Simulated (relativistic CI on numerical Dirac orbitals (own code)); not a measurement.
## One change at a time: Lr XCIII

Base calculation: Dirac-Coulomb-Breit CI, separate exchange-only KLI orbitals for each configuration, model QED (radiative potential, 1s self-energy scaled to tabulated hydrogen-like ionisation energies), unscaled Slater integrals.

CI space (outside the closed core [Ne]): 3s, 3p, 3d, 4s, 4p, 4d, 4f, 5s, 5p, 5d, 5f, 5g, 6s, 6p, 6d, 7s, 7p. Levels of other configurations are missing.

Variants: (1) configuration mixing switched off; (2) one mean potential for all configurations. Shifts of the energy above 3s 2S_1/2, in eV, for the lowest level and the first level of each name with at least 55 % of one term (blank where a level changes its place among those of its configuration and J or its character, or is not in the variant):

```tsv
Level	Base	Δ(1)	Δ(2)
3s 2S_1/2	0.0	0.0	0.0
3p 2P°_1/2	276.3	+0.2	+0.3
3p 2P°_3/2	2212.7	-0.1	+0.3
3d 2D_3/2	2493.7	-0.1	-0.3
3d 2D_5/2	2877.7	-0.2	-0.3
4s 2S_1/2	7536.7	-0.3	-0.9
4p 2P°_1/2	7648.5	-0.3	-0.7
4p 2P°_3/2	8439.4	-0.2	-0.7
4d 2D_3/2	8545.5	-0.2	-1.0
4d 2D_5/2	8711.5	-0.2	-1.0
4f 2F°_5/2	8761.5	-0.2	-1.3
4f 2F°_7/2	8834.9	-0.2	-1.3
5s 2S_1/2	10842.7	-0.3	-1.1
5p 2P°_1/2	10897.9	-0.3	-1.0
5p 2P°_3/2	11293.5	-0.2	-1.0
5d 2D_3/2	11345.2	-0.2	-1.1
5d 2D_5/2	11430.7	-0.2	-1.1
5f 2F°_5/2	11455.8	-0.2	-1.4
5f 2F°_7/2	11493.6	-0.2	-1.3
5g 2G_7/2	11496.9	-0.2	-1.4
5g 2G_9/2	11519.1	-0.2	-1.4
6s 2S_1/2	12574.3	-0.2	-1.2
```

At this charge energies of transitions that change n are usually good to better than 1 %, and those within a shell (Δn = 0) to a few per cent.

Ionisation energy from the two ground configurations alone: base 16247.9 eV. The NIST ASD value (theoretical) is 16200 eV.

Run times: 3 timed runs behind this took 1 to 1.3 s of wall time each, on one thread (processor not recorded).
